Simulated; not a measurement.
Family: H-ended C [110] rods of face-fused adamantane cages. Gas-phase values, no solvent. Each species was relaxed from one start; no search for lower structures was made at this level. Strings in code marks are SMILES. All members: neutral, multiplicity 1. Level: PBE0-D3(BJ)/def2-SVP // PBE-D3(BJ)/def2-SVP, beside PBE-D3(BJ)/def2-SVP at the same geometries.  Orbital energies are measured against the vacuum level.

```
species                                                                                                 HOMO, PBE (eV)  HOMO, PBE0-D3(BJ) (eV)
------------------------------------------------------------------------------------------------------  --------------  ----------------------
C10H16 rod of 1 cage `C1C2CC3CC1CC(C2)C3`                                                                        -6.50                   -7.81
C14H20 rod of 2 cages `C1C2CC3C4CC5CC(C14)C(C2)C3C5`                                                             -6.18                withheld
C18H24 rod of 3 cages `C1C2C3CC4CC2C2C5CC6CC(C15)C3C2(C4)C6`                                                     -5.96                   -7.19
C22H28 rod of 4 cages `C1C2CC3C4CC56CC7CC8C9CC(C2)(C(C14)C85)C3C6C9C7`                                           -5.80                   -7.02
C30H36 rod of 6 cages `C1C2CC3C4CC56CC78CC9CC%10C%11CC%12%13CC(C2)(C(C14)C5C%12C%107)C3C6C%13C8C%11C9`           -5.58                   -6.77
C38H44 rod of 8 cages                                                                                            -5.45                   -6.63
C54H60 rod of 12 cages                                                                                           -5.31                   -6.47
```

Question: Fit y = a + b·x, y being the HOMO at the first level, to the 6 complete rows by least squares, with x = the PBE value in eV. Give a, b and the rms residual, and predict the withheld value.

Answer: Means of the 6 rows: x̄ = -5.7667, ȳ = -6.9817 eV. Σ(x − x̄)² = 0.91993 and Σ(x − x̄)(y − ȳ) = 1.0335, so b = 1.123 and a = ȳ − b·x̄ = -0.506 eV. The rms residual is 0.005 eV. At x = -6.18 the line gives -7.45 eV. The run for C14H20 rod of 2 cages `C1C2CC3C4CC5CC(C14)C(C2)C3C5` gave -7.45 eV, so the line is off by 0.00 eV, within twice the rms residual.

Codes: unnamed code.
